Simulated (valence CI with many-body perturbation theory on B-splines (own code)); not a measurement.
E1 line list for Th LXXXIII

Method: configuration interaction combined with many-body perturbation theory (CI+MBPT): six valence electrons over a frozen Dirac-Fock core [He], radial functions for each j: 9 s, 9 p, 8 d, 6 f, 3 g, 1 h, with the one-electron correlation potential Σ1, the two-electron term Σ2, the three-electron term Σ3, Breit, model QED; selected CI, second order for the rest, scaled by the run's own slope (own B-spline code, finite nucleus).

No measured spectrum was set against this ion. As an estimate, large intervals hold to a few tenths of a per cent, small ones and those within an open d or f shell to about a per cent. Among the levels kept, up to 1900 cm⁻¹ of a level comes from second order outside the variational space, and about a tenth of that is noise between levels of different J, which matters for small intervals.

Lines 1 to 50 of 229 in falling wavelength, among levels below 17183 eV, chosen from the strongest by gf and those to the six lowest levels. Wavelengths and rates use the calculated energies. Electric multipoles are in the length gauge with retardation, E1 and E2 with the static RPA response of the core. Weak lines are less certain than strong ones. Lines between different terms over intervals too small for the method are left out, as are lines whose strength nearly cancels. The highest levels of a list are the least certain.

Levels are named by their leading jj configuration (3d3/2^4 stands for four electrons in 3d with j = 3/2), which in mixed levels can hold well under half, so a name can repeat and another be missing. Letters in brackets count levels of one name in rising energy.

| λ vac (nm) | Upper | Lower | A (s⁻¹) | log gf | Branch % |
| --- | --- | --- | --- | --- | --- |
| 13.09 | (2s^2 2p1/2^2 2p3/2 3d3/2) J=1 | (2s^2 2p1/2^2 2p3/2 3p3/2) J=0 | 2.34e+08 | -2.74 | 0.0 |
| 10.79 | (2s^2 2p1/2^2 2p3/2 3d3/2) J=2 | (2s^2 2p1/2^2 2p3/2 3p3/2) J=2 | 4.40e+08 | -2.42 | 0.0 |
| 10.28 | (2s 2p1/2^2 2p3/2^2 3p1/2) J=1 [a] | (2s 2p1/2^2 2p3/2^2 3s) J=0 | 3.24e+09 | -1.81 | 0.0 |
| 9.977 | (2s^2 2p1/2^2 2p3/2 3d3/2) J=3 | (2s^2 2p1/2^2 2p3/2 3p3/2) J=2 | 2.00e+08 | -2.68 | 0.0 |
| 9.681 | (2s^2 2p1/2 2p3/2^2 3p1/2) J=1 [a] | (2s^2 2p1/2 2p3/2^2 3s) J=2 [b] | 1.56e+08 | -3.18 | 0.0 |
| 9.534 | (2s^2 2p1/2^2 2p3/2 3d3/2) J=1 | (2s^2 2p1/2^2 2p3/2 3p3/2) J=2 | 1.05e+09 | -2.37 | 0.0 |
| 9.155 | (2s^2 2p1/2 2p3/2^2 3p1/2) J=2 [a] | (2s^2 2p1/2 2p3/2^2 3s) J=2 [b] | 3.87e+08 | -2.61 | 0.0 |
| 9.062 | (2s 2p1/2^2 2p3/2^2 3p1/2) J=3 | (2s 2p1/2^2 2p3/2^2 3s) J=2 [a] | 7.94e+09 | -1.16 | 0.0 |
| 9.013 | (2s 2p1/2^2 2p3/2^2 3p1/2) J=2 [a] | (2s 2p1/2^2 2p3/2^2 3s) J=2 [a] | 3.10e+09 | -1.72 | 0.0 |
| 8.399 | (2s^2 2p1/2 2p3/2^2 3p1/2) J=1 [a] | (2s^2 2p1/2 2p3/2^2 3s) J=1 [a] | 3.01e+09 | -2.02 | 0.1 |
| 8.380 | (2s^2 2p1/2 2p3/2^2 3p1/2) J=2 [a] | (2s^2 2p1/2 2p3/2^2 3s) J=3 | 3.84e+09 | -1.69 | 0.1 |
| 8.271 | (2s^2 2p1/2 2p3/2^2 3p1/2) J=3 | (2s^2 2p1/2 2p3/2^2 3s) J=2 [b] | 1.05e+10 | -1.12 | 0.2 |
| 8.120 | (2s 2p1/2^2 2p3/2^2 3p1/2) J=1 [b] | (2s 2p1/2^2 2p3/2^2 3s) J=2 [b] | 1.68e+10 | -1.30 | 0.0 |
| 8.112 | (2s^2 2p1/2^2 2p3/2 3d3/2) J=2 | (2s^2 2p1/2^2 2p3/2 3p3/2) J=1 | 1.26e+09 | -2.21 | 0.0 |
| 8.061 | (2s 2p1/2^2 2p3/2^2 3p1/2) J=2 [b] | (2s 2p1/2^2 2p3/2^2 3s) J=2 [b] | 1.03e+10 | -1.30 | 0.0 |
| 8.048 | (2s^2 2p1/2^2 2p3/2 3d3/2) J=2 | (2s^2 2p1/2^2 2p3/2 3p3/2) J=3 | 9.28e+08 | -2.35 | 0.0 |
| 8.000 | (2s^2 2p1/2 2p3/2^2 3p1/2) J=2 [a] | (2s^2 2p1/2 2p3/2^2 3s) J=1 [a] | 7.72e+09 | -1.43 | 0.2 |
| 7.932 | (2s^2 2p1/2 2p3/2^2 3p1/2) J=1 [b] | (2s^2 2p1/2 2p3/2^2 3s) J=1 [b] | 1.45e+10 | -1.39 | 0.3 |
| 7.861 | (2s^2 2p1/2^2 2p3/2 3p1/2) J=1 | (2s^2 2p1/2^2 2p3/2 3s) J=1 | 3.96e+09 | -1.96 | 0.1 |
| 7.848 | (2s^2 2p1/2^2 2p3/2 3p1/2) J=2 | (2s^2 2p1/2^2 2p3/2 3s) J=1 | 1.14e+10 | -1.28 | 0.1 |
| 7.766 | (2s^2 2p1/2 2p3/2^2 3p1/2) J=1 [b] | (2s^2 2p1/2 2p3/2^2 3s) J=0 | 7.84e+09 | -1.67 | 0.2 |
| 7.633 | (2s^2 2p1/2 2p3/2^2 3p1/2) J=3 | (2s^2 2p1/2 2p3/2^2 3s) J=3 | 1.09e+10 | -1.18 | 0.2 |
| 7.617 | (2s 2p1/2^2 2p3/2^2 3p1/2) J=1 [b] | (2s 2p1/2^2 2p3/2^2 3s) J=1 [b] | 4.31e+09 | -1.95 | 0.0 |
| 7.587 | (2s^2 2p1/2^2 2p3/2 3d3/2) J=3 | (2s^2 2p1/2^2 2p3/2 3p3/2) J=3 | 3.66e+09 | -1.66 | 0.0 |
| 7.584 | (2s^2 2p1/2 2p3/2^2 3p1/2) J=1 [a] | (2s^2 2p1/2 2p3/2^2 3s) J=2 [a] | 2.05e+10 | -1.28 | 0.7 |
| 7.565 | (2s 2p1/2^2 2p3/2^2 3p1/2) J=2 [b] | (2s 2p1/2^2 2p3/2^2 3s) J=1 [b] | 1.32e+10 | -1.25 | 0.0 |
| 7.380 | (2s^2 2p1/2^2 2p3/2 3d3/2) J=1 | (2s^2 2p1/2^2 2p3/2 3p3/2) J=1 | 7.77e+08 | -2.72 | 0.0 |
| 7.312 | (2s^2 2p1/2^2 2p3/2 3p1/2) J=1 | (2s^2 2p1/2^2 2p3/2 3s) J=2 | 2.37e+10 | -1.24 | 0.5 |
| 7.300 | (2s^2 2p1/2^2 2p3/2 3p1/2) J=2 | (2s^2 2p1/2^2 2p3/2 3s) J=2 | 1.47e+10 | -1.23 | 0.2 |
| 7.257 | (2s^2 2p1/2 2p3/2^2 3p1/2) J=2 [a] | (2s^2 2p1/2 2p3/2^2 3s) J=2 [a] | 1.15e+10 | -1.34 | 0.2 |
| 7.226 | (2s 2p1/2^2 2p3/2^2 3p1/2) J=1 [a] | (2s 2p1/2^2 2p3/2^2 3s) J=1 [a] | 2.06e+10 | -1.31 | 0.0 |
| 7.147 | (2s 2p1/2^2 2p3/2^2 3p1/2) J=0 | (2s 2p1/2^2 2p3/2^2 3s) J=1 [a] | 3.11e+10 | -1.62 | 0.0 |
| 7.045 | (2s^2 2p1/2^2 2p3/2 3d3/2) J=0 | (2s^2 2p1/2^2 2p3/2 3p3/2) J=1 | 5.15e+09 | -2.42 | 0.1 |
| 6.973 | (2s 2p1/2^2 2p3/2^2 3p1/2) J=3 | (2s 2p1/2^2 2p3/2^2 3s) J=3 | 1.56e+10 | -1.10 | 0.0 |
| 6.944 | (2s 2p1/2^2 2p3/2^2 3p1/2) J=2 [a] | (2s 2p1/2^2 2p3/2^2 3s) J=3 | 2.68e+10 | -1.01 | 0.0 |
| 6.690 | (2s^2 2p1/2 2p3/2^2 3p1/2) J=3 | (2s^2 2p1/2 2p3/2^2 3s) J=2 [a] | 3.72e+08 | -2.76 | 0.0 |
| 5.855 | (2s^2 2p1/2 2p3/2^2 3p1/2) J=2 [b] | (2s^2 2p1/2 2p3/2^2 3s) J=2 [b] | 1.18e+10 | -1.52 | 0.1 |
| 5.528 | (2s^2 2p1/2 2p3/2^2 3p1/2) J=2 [b] | (2s^2 2p1/2 2p3/2^2 3s) J=3 | 3.99e+10 | -1.04 | 0.5 |
| 5.497 | (2s^2 2p1/2 2p3/2^2 3p1/2) J=0 | (2s^2 2p1/2 2p3/2^2 3s) J=1 [b] | 7.26e+10 | -1.48 | 0.9 |
| 5.360 | (2s^2 2p1/2 2p3/2^2 3p1/2) J=2 [b] | (2s^2 2p1/2 2p3/2^2 3s) J=1 [a] | 1.11e+10 | -1.62 | 0.1 |
| 5.016 | (2s^2 2p1/2 2p3/2^2 3p1/2) J=2 [b] | (2s^2 2p1/2 2p3/2^2 3s) J=2 [a] | 9.88e+09 | -1.73 | 0.1 |
| 4.446 | (2s 2p1/2^2 2p3/2^2 3p1/2) J=1 [b] | (2s 2p1/2^2 2p3/2^2 3s) J=2 [a] | 4.37e+09 | -2.41 | 0.0 |
| 4.428 | (2s 2p1/2^2 2p3/2^2 3p1/2) J=2 [b] | (2s 2p1/2^2 2p3/2^2 3s) J=2 [a] | 2.65e+09 | -2.41 | 0.0 |
| 3.371 | (2s^2 2p1/2^2 2p3/2 3d5/2) J=2 | (2s^2 2p1/2^2 2p3/2 3p3/2) J=2 | 1.04e+11 | -1.05 | 0.0 |
| 3.357 | (2s^2 2p1/2^2 2p3/2 3d5/2) J=1 | (2s^2 2p1/2^2 2p3/2 3p3/2) J=0 | 1.50e+11 | -1.12 | 0.0 |
| 3.209 | (2s^2 2p1/2^2 2p3/2 3d5/2) J=3 | (2s^2 2p1/2^2 2p3/2 3p3/2) J=2 | 2.77e+11 | -0.52 | 0.0 |
| 3.165 | (2s^2 2p1/2^2 2p3/2 3d5/2) J=4 | (2s^2 2p1/2^2 2p3/2 3p3/2) J=3 | 3.53e+11 | -0.32 | 47.9 |
| 3.064 | (2s^2 2p1/2^2 2p3/2 3d5/2) J=1 | (2s^2 2p1/2^2 2p3/2 3p3/2) J=2 | 1.84e+10 | -2.11 | 0.0 |
| 3.055 | (2s^2 2p1/2^2 2p3/2 3d5/2) J=2 | (2s^2 2p1/2^2 2p3/2 3p3/2) J=1 | 2.43e+11 | -0.77 | 0.0 |
| 3.046 | (2s^2 2p1/2^2 2p3/2 3d5/2) J=2 | (2s^2 2p1/2^2 2p3/2 3p3/2) J=3 | 9.76e+09 | -2.17 | 0.0 |

Problem. How does gf follow from A for the line at 10.28 nm?

Solution. gf = 1.4992 × (2J+1)_upper × A / σ², with σ = 972720 cm⁻¹ and 2J+1 = 3: gf = 0.0154.

Cost: the run behind this took 4.5 min (wall time) on one thread of Intel Xeon at 2.3 GHz. The host was shared with other jobs, which can slow a run.
